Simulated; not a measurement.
Results of a calculation; reference values are marked as such.
All-electron atom: Ce in [Xe] 4f1 5d1 6s2 (the NIST ground configuration).

Code: a radial shooting solver on a logarithmic mesh with Libxc functionals. Model: scalar-relativistic Kohn-Sham, AM05, spin-polarised, spherical densities, finite nucleus; open shells are filled with parallel spins first (spin-orbit coupling, left out, can overturn this in heavy ions); Fermi nuclear charge, rms radius 4.8771 fm.

Energy parts (eV):
total: -240922.61
kinetic: 255280.23
electron-nucleus: -583739.97
Hartree: 93057.45
exchange-correlation: -5520.32

Orbitals (lengths in bohr, moments of r in powers of bohr; r(max) is where P^2 peaks):
orbital  occ.  eigenvalue (eV)   r(max)
1s up       1        -40227.76  0.01575
1s down     1        -40227.77  0.01575
2s up       1        -6442.296  0.08914
2s down     1        -6442.265  0.08914
2p up       3        -5772.018  0.07170
2p down     3        -5771.994  0.07170
3s up       1        -1386.914   0.2549
3s down     1        -1386.635   0.2549
3p up       3        -1173.715   0.2494
3p down     3        -1173.436   0.2494
3d up       5        -870.3041   0.2051
3d down     5        -870.0751   0.2051
4s up       1        -280.5969   0.5932
4s down     1        -279.8380   0.5931
4p up       3        -210.9545   0.6193
4p down     3        -210.1889   0.6192
4d up       5        -110.6937   0.6525
4d down     5        -109.9116   0.6523
4f up       1          -5.7939   0.7091
4f down     0          -4.9913   0.7088
5s up       1         -40.9268    1.370
5s down     1         -40.1599    1.371
5p up       3         -23.5380    1.544
5p down     3         -22.7724    1.544
5d up       1          -3.3172    2.160
5d down     0          -2.6417    2.163
6s up       1          -3.8765    3.683
6s down     1          -3.4779    3.816

The highest occupied level is 5d up at -3.317 eV. The configuration is held as typed, so some empty levels lie below it. Spin moment in Bohr magnetons: 2. The density falls to 0.001 e/bohr^3 at r = 5.43 bohr.

Time and hardware: the calculation behind this needed 0.34 s of wall time on one thread (processor not recorded).
